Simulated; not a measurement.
Ionisation ladder of ytterbium, from Yb66+ to Yb69+. Each ion is in the ground configuration listed by NIST, and IE = E(next ion) - E(this ion), with E = 0 for the bare nucleus. Calculated with a radial shooting solver on a logarithmic mesh with Libxc functionals: scalar-relativistic Kohn-Sham, PBEsol, spin-polarised, spherical densities, finite nucleus; open shells are filled with parallel spins first (spin-orbit coupling, left out, can overturn this in heavy ions); Fermi nuclear charge, rms radius 5.3108 fm.

| species | configuration | IE, Delta-SCF (eV) | <r> HOMO (bohr) | IE, NIST (eV) | kind | error (eV) |
|---|---|---|---|---|---|---|
| Yb66+ | [He] 2s2 | 17083.8 | 0.0797 | 17050 | theory | +33.8 |
| Yb67+ | [He] 2s1 | 17394.8 | 0.0794 | 17365.4 | theory | +29.3 |
| Yb68+ | [He] | 70320 | 0.0196 | 70123.0 | theory | +197.0 |
| Yb69+ | 1s1 | 71642 | 0.0194 | 71574.6 | theory | +67.6 |

Reference values: NIST Atomic Spectra Database (exp. = measured, semi-emp. = semi-empirical, theory = theoretical value adopted there). The ionisation energy per charge of the ion left behind rises most, in proportion, at Yb68+ ([He]), from 255.81 to 1019.1 eV.

Cost: 4 timed runs behind this needed 0.03 to 0.05 s of wall time each, on one thread (processor not recorded).
